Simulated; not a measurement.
Reactions of `O[CH2][InH][Br]`.

Calculated with an electronic-structure code (gas phase, PBE0-D4/def2-TZVP geometries, no zero-point term in ΔE). CCSD(T)/CBS adds triple-zeta CCSD(T) − MP2 to the extrapolated MP2 energy (def2 sets, frozen cores). This one scheme is used for every species, atoms too. For atomizations the MP2-based limit and the directly extrapolated one differ by several kJ/mol either way, and by 10 to 25 for some Ge, Se and Sn compounds, so smaller differences from it don't rank the levels. Open shells (•) are unrestricted, without spin–orbit coupling. Spin–orbit coupling would lower the free atoms: a little for C, O; clearly for Br; strongly for In. Elements past krypton have def2 core potentials. For Br, In outer-core shells are correlated without core-valence functions, so the limit isn't a true one: a few kJ/mol of doubt a bond, and 10 to 20 or more in all where bonds break to atoms. Scalar relativity is left out up to krypton. Each species was taken in one conformer, which may not be the lowest.

(1) Order these by ΔE at CCSD(T)/CBS, lowest first. (Estimate.)
A. `O[CH2][InH][Br]` + H₂ → `[CH3][InH][Br]` + H₂O
B. `O[CH2][InH][Br]` → Br• + C• + 4 H• + In• + O•
C. `O[CH2][InH][Br]` → `[CH2]O`• + `[Br][InH]`•
D. `O[CH2][InH][Br]` + CH₄ → `[CH3][InH][CH2]O` + HBr
E. `O[CH2][InH][Br]` + `[BH2][AlH2]` → `OC[BH][AlH2]` + `[Br][InH2]`
F. `O[CH2][InH][Br]` + H₂O → `O[CH2][InH][OH]` + HBr
G. `O[CH2][InH][Br]` + `C[SiH](C)Br` → `[Br][InH][Br]` + `C[SiH](C)CO`
H. `O[CH2][InH][Br]` + dimethylamine → `C[N](C)[InH][Br]` + CH₃OH

Largest T1 diagnostic: 0.016, for `[CH2]O`•.

## Answers

(1) A (-135.0 kJ/mol), H (-46.7 kJ/mol), G (-32.4 kJ/mol), E (-21.8 kJ/mol), F (+110.1 kJ/mol), D (+192.1 kJ/mol), C (+244.3 kJ/mol), B (+2462.4 kJ/mol).

Wall times of runs on species here (2 to 15 atoms): PBE0-D4/def2-TZVP relaxation (19 runs), 0.15 s to 1.7 min each on 2 to 4 threads, plus one NVIDIA H100 GPU for one of the runs; PBE0-D4/def2-TZVP vibrational analysis (17 runs), 0.15 s to 2.5 min each on 2 to 4 threads, plus one NVIDIA H100 GPU for one of the runs. They ran on various AMD EPYC, Arm Neoverse and Intel Xeon processors (where recorded). Some hosts and some GPUs were shared with other jobs. The program was a development build.
